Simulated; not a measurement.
Kinetic energies: the exact non-interacting value of the Kohn-Sham orbitals and orbital-free approximations, in hartree. Species: Rn [Rn]; Ge2+ [Ar] 3d10 4s2; Ca10+ [Ne]; Rn [Rn]; Mo [Kr] 4d5 5s1. All-electron calculation, non-relativistic Kohn-Sham, r2SCAN, spin-polarised, spherical densities, point nucleus; meta-GGA in the generalised Kohn-Sham scheme. Program: a radial shooting solver on a logarithmic mesh with Libxc functionals. Every spin shell is full or empty, so the densities are truly spherical. Functionals are evaluated on that one density, not self-consistently.

functional           Rn     Ge2+    Ca10+       Rn       Mo
exact           21866.5  2074.77  640.414  21866.5  3975.74
Thomas-Fermi      20885   1947.0   596.82    20885   3754.7
TF + vW/5         22396   2147.6   674.18    22396   4105.1
LC94              21876   2074.2   643.88    21876   3979.4
APBEK             21881   2076.0   644.49    21881   3981.9
Perdew 92         21726   2058.7   639.88    21726   3949.7
Thakkar           21697   2064.4   642.29    21697   3956.4
LKT               25258   2548.9   839.57    25258   4793.7
PG1               24509   2450.1   803.24    24509   4620.5
DePristo-Kress    21828   2072.3   644.02    21828   3974.0

Timing: 5 timed runs behind this took 0.12 to 0.33 s of wall time each (median 0.24 s), on one thread (processor not recorded).
